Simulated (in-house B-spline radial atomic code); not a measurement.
## At⁷⁴⁺: [Ne] 3s1

All numbers are computed (Dirac-Kohn-Sham LDA VWN5, spherical fractional occupations; Fermi nucleus of rms radius 5.53912 fm) with a radial B-spline atomic code at the basis-set limit, not measured.

Screening seen three ways: the hydrogenic charge with the same mean radius, Z_r = [3n² - l(l+1)]/(2<r>), the one with the same energy, Z_e = n√(-2ε), and Slater's rules. Values are occupation-weighted means over j. An effective charge above Z reflects the relativistic contraction of the inner shells.

```
shell  electrons   ε (eV)  <r> (bohr)    Z_r    Z_e  Slater
   1s          2  -102780     0.01529  98.12  86.91   84.70
   2s          2   -24078     0.06274  95.63  84.13   80.85
   2p          6   -21749     0.05712  87.53  79.96   80.85
   3s          1  -9941.6      0.1517  89.00  81.09   76.20
```

The least bound orbital is 3s1/2 at -9942 eV, and it is also the most diffuse (<r> = 0.1517 bohr).

Spin-orbit splittings of the orbital energies (j = l + 1/2 above j = l - 1/2 when positive): 2p 2683 eV.

For the 1s electron the small component carries 10.6 % of the norm, the zero-frequency Breit interaction raises the level by 364.1 eV, self-energy by 255.9 eV, and vacuum polarisation lowers it by 57.18 eV.

Run time: the calculation behind this took 0.63 s (wall time) on one thread (processor not recorded).
